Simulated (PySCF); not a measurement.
Constitutional and geometric isomers with formula C5H10. All species are isolated molecules in the gas phase. One relaxed conformer stands for each flexible species; it need not be the lowest. Strings in code marks are SMILES.

Method: PBE0-D3(BJ)/def2-TZVP in PySCF. All candidates: neutral, multiplicity 1. 

- HOMO: -7.60 eV
- HOMO–LUMO gap: 8.89 eV

Question: Name which member has these values.
A) `C[C@@H]1C[C@H]1C`
B) `C=CC(C)C` (C–C–C–C torsion 118°)
C) `C/C=C/CC` (C–C–C–C torsion 119°)
D) `CC1(C)CC1`

Answer: D, `CC1(C)CC1`. The others give `C[C@@H]1C[C@H]1C`: -7.61 eV, 9.14 eV; `C=CC(C)C` (C–C–C–C torsion 118°): -7.38 eV, 7.81 eV; `C/C=C/CC` (C–C–C–C torsion 119°): -6.91 eV, 7.57 eV
